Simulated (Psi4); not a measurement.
Psi4 was given this input for the bicyclobutane anion C4H5⁻ (one bridgehead proton removed), with the other bridgehead C–H bond stretched to 1.3 times its relaxed length:
```
memory 2 GB

molecule mol {
-1 1
  C     0.018388    1.092612    0.317932
  C     0.043221   -1.098873    0.292968
  C     0.863642    0.014546   -0.417822
  C    -0.646975   -0.002427   -0.430534
  H    -0.115419    1.126840    1.415201
  H    -0.006769    2.101571   -0.114359
  H    -0.089492   -1.161107    1.389138
  H     0.040819   -2.098035   -0.162198
  H    -1.754350   -0.005016   -1.304792
}

set basis cc-pvdz
set reference rks

energy('m06-2x')
print_variables()
```

Q: What is the computed total energy (M06-2X/cc-pVDZ (Psi4 1.11))?

A: -155.198952 Ha

Q: Give the number of basis functions at the level M06-2X/cc-pVDZ.

A: 81

Q: What is the computed nuclear repulsion energy (M06-2X/cc-pVDZ)?

A: 106.4060 Eh

A gas-phase anion may not be bound at this level; its values then depend on the basis.
